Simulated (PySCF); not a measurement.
C5H15NSi, charge +1, doublet, at a GFN2-xTB geometry (a state made from the parent by changing its charge; the spin is typed, not shown lowest). Base run: PySCF with B3LYP/STO-3G.

Geometry (Å):
```xyz
22

C      1.6663    -1.0774     0.9944
N      1.0848    -0.2336     0.0104
C      1.9889     0.2679    -0.9636
Si    -0.6432     0.1808     0.0163
C     -1.4171    -1.2428    -1.0281
C     -1.2530     0.1004     1.8132
C     -0.8518     1.8542    -0.8535
H      0.9005    -1.5631     1.5913
H      2.3101    -1.8311     0.5328
H      2.3069    -0.4949     1.6681
H      2.5940    -0.5391    -1.3868
H      1.4581     0.7833    -1.7577
H      2.6938     0.9724    -0.5055
H     -1.2257    -2.2077    -0.5710
H     -2.4887    -1.0864    -1.0785
H     -1.0163    -1.2445    -2.0360
H     -0.5950     0.6412     2.4876
H     -1.3534    -0.9165     2.1817
H     -2.2352     0.5591     1.8795
H     -1.8559     2.2290    -0.6769
H     -0.7243     1.7908    -1.9306
H     -0.1569     2.5982    -0.4739
```
Charge +1, spin multiplicity 2.
Orbitals are unrestricted.
All else is at PySCF's defaults.
Base energy -537.24413 Eh.

Variants of this job, named by their change:

| change | ΔE vs base (µEh) | SCF cycles | <S^2> |
|---|---|---|---|
| base | 0.0 | 10 | 0.754 |
| init_guess = atom | 0.0 | 10 | 0.754 |
| init_guess = sap | 0.0 | 11 | 0.754 |
| level_shift = 0.1 (with mf.max_cycle = 100) | 0.0 | 12 | 0.754 |
| conv_tol = 1e-4 | 11.4 | 5 | 0.754 |
| diis_space = 12 | 0.0 | 10 | 0.754 |
| solver = newton; init_guess = 1e | 0.0 | - | 0.754 |
| init_guess = 1e | 0.0 | 20 | 0.754 |
| conv_tol_grad = 1e-3 | 0.0 | 10 | 0.754 |
| conv_tol = 1e-12 | 0.0 | 13 | 0.754 |
| init_guess = vsap | 0.0 | 11 | 0.754 |
| solver = newton | 0.0 | - | 0.754 |
| init_guess = huckel | 0.0 | 14 | 0.754 |

Open shells are given as the SCF converged; they aren't shown to be the lowest states, and a large step between rows can be another state.
